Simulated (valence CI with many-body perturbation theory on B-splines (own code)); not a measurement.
# Energy levels of Cm LXIV

Level of theory: relativistic CI+MBPT: five valence electrons over a frozen Dirac-Fock core [Ar] 3d10, a basis of 9 s, 9 p, 8 d, 6 f, 3 g, 1 h functions for each j, with the one-electron correlation potential Σ1 (screened to all orders), the two-electron term Σ2, the three-electron term Σ3, Breit, model QED; selected single and double excitations, second order for the rest (own B-spline code, finite nucleus).

No measured spectrum was set against this ion. As an estimate, large intervals hold to a few tenths of a per cent, small ones and those within an open d or f shell to about a per cent. Among the levels kept, up to 520 cm⁻¹ of a level comes from second order outside the variational space, and about a tenth of that is noise between levels of different J, which matters for small intervals.

Levels 46 to 59 of 59, with energies above the lowest level, (4s^2 4p1/2^2 4p3/2) J=3/2. "Leading %" is the weight of the configuration and term that name the level; weights of strongly mixed levels are sums over their largest components and can fall short. In the jj column 3d3/2^4 stands for four electrons in 3d with j = 3/2. Lifetimes count E1, E2, E3, M1 and M2 decay at the calculated energies, and are blank where another channel may lead or the interval is too uncertain; long ones can be off by a factor of two.

| No. | Configuration | Term | J | E (Ry) | Leading % | Leading jj | g | Lifetime |
| --- | --- | --- | --- | --- | --- | --- | --- | --- |
| 46 | 4s.4p4 | 4P | 3/2 | 68.526 | 79 | 4s 4p1/2 4p3/2^3 (95 %) | 1.560 | 286 fs |
| 47 | 4s2.4p.4d2 | 4G° | 7/2 | 68.962 | 47 | 4s^2 4p1/2 4d3/2 4d5/2 (88 %) | 1.008 | 1.72 ps |
| 48 | 4s2.4p.4d2 | 2D° | 5/2 | 69.146 | 22 | 4s^2 4p1/2 4d3/2 4d5/2 (90 %) | 1.039 | 969 fs |
| 49 | 4s2.4p.4d2 | 2H° | 9/2 | 69.242 | 46 | 4s^2 4p1/2 4d3/2 4d5/2 (80 %) | 0.997 | 3.29 ps |
| 50 | 4s2.4p.4d2 | 4D° | 3/2 | 69.465 | 40 | 4s^2 4p1/2 4d3/2 4d5/2 (95 %) | 1.137 | 850 fs |
| 51 | 4s.4p4 | 2D | 5/2 | 69.483 | 66 | 4s 4p1/2 4p3/2^3 (95 %) | 1.309 | 275 fs |
| 52 | 4s2.4p.4d2 | 4P° | 1/2 | 69.619 | 48 | 4s^2 4p1/2 4d3/2 4d5/2 (98 %) | 1.783 | 827 fs |
| 53 | 4s.4p4 | 2P | 1/2 | 70.636 | 60 | 4s 4p1/2 4p3/2^3 (93 %) | 1.356 | 121 fs |
| 54 | 4s.4p4 | 2D | 3/2 | 70.728 | 44 | 4s 4p1/2 4p3/2^3 (92 %) | 1.077 | 122 fs |
| 55 | 4s2.4p2.4f | 4G° | 7/2 | 70.786 | 27 | 4s^2 4p1/2 4p3/2 4f5/2 (53 %) | 1.042 | 169 fs |
| 56 | 4s2.4p2.4f | 4G° | 5/2 | 70.809 | 34 | 4s^2 4p1/2 4p3/2 4f5/2 (78 %) | 0.972 | 465 fs |
| 57 | 4s2.4p2.4f | 2G° | 7/2 | 70.877 | 47 | 4s^2 4p1/2 4p3/2 4f5/2 (78 %) | 0.974 | 365 fs |
| 58 | 4s2.4p2.4f | 2F° | 5/2 | 71.015 | 24 | 4s^2 4p1/2 4p3/2 4f5/2 (49 %) | 0.997 | 143 fs |
| 59 | 4s2.4p2.4f | 4F° | 3/2 | 71.029 | 68 | 4s^2 4p1/2 4p3/2 4f5/2 (96 %) | 0.580 | 964 fs |

Where two levels of one J and parity lie close, their mixing, g and order are uncertain.

Run time: the run behind this took 4.1 min (wall time) on one thread of Arm Neoverse V1. The host was shared with other jobs.
